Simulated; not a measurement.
Species: Ds I. Configuration: [Rn] 5f14 6d9 7p1 (a chosen configuration; the ground configuration is not known).

Method: Dirac Kohn-Sham, B86b exchange with PBE correlation, spin-unpolarised, spherical densities, finite nucleus; open shells fill j = l - 1/2 first; Fermi nuclear charge, rms radius 6.05 fm (estimated from 0.836 A^(1/3) + 0.57 fm); computed with a radial shooting solver on a logarithmic mesh with Libxc functionals.

Energy parts (eV):
total: -1226260.75
kinetic: 1715190.13
electron-nucleus: -3363405.75
Hartree: 440461.15
exchange-correlation: -18506.28

Orbitals (lengths in bohr, moments of r in powers of bohr; r(90%) holds 90 % of the orbital's charge):
| orbital | occ. | eigenvalue (eV) | <1/r> | r(90%) |
|---|---|---|---|---|
| 1s1/2 | 2 | -182205.0 | 177.5 | 0.0193 |
| 2s1/2 | 2 | -36682.48 | 47.26 | 0.0673 |
| 2p1/2 | 2 | -35724.84 | 47.81 | 0.0569 |
| 2p3/2 | 4 | -25939.04 | 28.14 | 0.0743 |
| 3s1/2 | 2 | -9769.732 | 16.64 | 0.164 |
| 3p1/2 | 2 | -9299.529 | 16.67 | 0.156 |
| 3p3/2 | 4 | -6944.197 | 11.44 | 0.188 |
| 3d3/2 | 4 | -6202.339 | 11.34 | 0.167 |
| 3d5/2 | 6 | -5790.468 | 10.53 | 0.175 |
| 4s1/2 | 2 | -2754.325 | 7.087 | 0.340 |
| 4p1/2 | 2 | -2524.926 | 7.011 | 0.338 |
| 4p3/2 | 4 | -1859.200 | 5.231 | 0.396 |
| 4d3/2 | 4 | -1500.566 | 5.062 | 0.394 |
| 4d5/2 | 6 | -1390.909 | 4.774 | 0.409 |
| 4f5/2 | 6 | -919.7163 | 4.557 | 0.393 |
| 4f7/2 | 8 | -887.7157 | 4.449 | 0.400 |
| 5s1/2 | 2 | -695.2956 | 3.264 | 0.663 |
| 5p1/2 | 2 | -593.8720 | 3.162 | 0.680 |
| 5p3/2 | 4 | -406.6021 | 2.471 | 0.799 |
| 5d3/2 | 4 | -258.4615 | 2.265 | 0.865 |
| 5d5/2 | 6 | -231.6570 | 2.146 | 0.903 |
| 6s1/2 | 2 | -118.1286 | 1.427 | 1.38 |
| 6p1/2 | 2 | -82.9023 | 1.312 | 1.50 |
| 5f5/2 | 6 | -59.0112 | 1.751 | 1.13 |
| 5f7/2 | 8 | -53.6560 | 1.704 | 1.16 |
| 6p3/2 | 4 | -46.4550 | 1.009 | 1.86 |
| 7s1/2 | 0 | -8.8775 | 0.4879 | 3.87 |
| 6d3/2 | 4 | -8.3501 | 0.7164 | 2.80 |
| 6d5/2 | 5 | -5.9040 | 0.6524 | 3.12 |
| 7p1/2 | 1 | -2.9762 | 0.3622 | 5.45 |
| 7p3/2 | 0 | -1.0994 | 0.2432 | 8.23 |

The highest occupied level is 7p1/2 at -2.976 eV. The configuration is held as typed, so some empty levels lie below it. The electron density at the nucleus is 2.918e+07 e/bohr^3. The density falls to 0.001 e/bohr^3 at r = 4.63 bohr. Summed over all electrons, <r^2> = 85.19 bohr^2, which gives a Langevin (diamagnetic) susceptibility term of -67.5 x 10^-6 cm^3/mol.

The calculation behind this took 0.25 s (wall time) on one thread (processor not recorded).
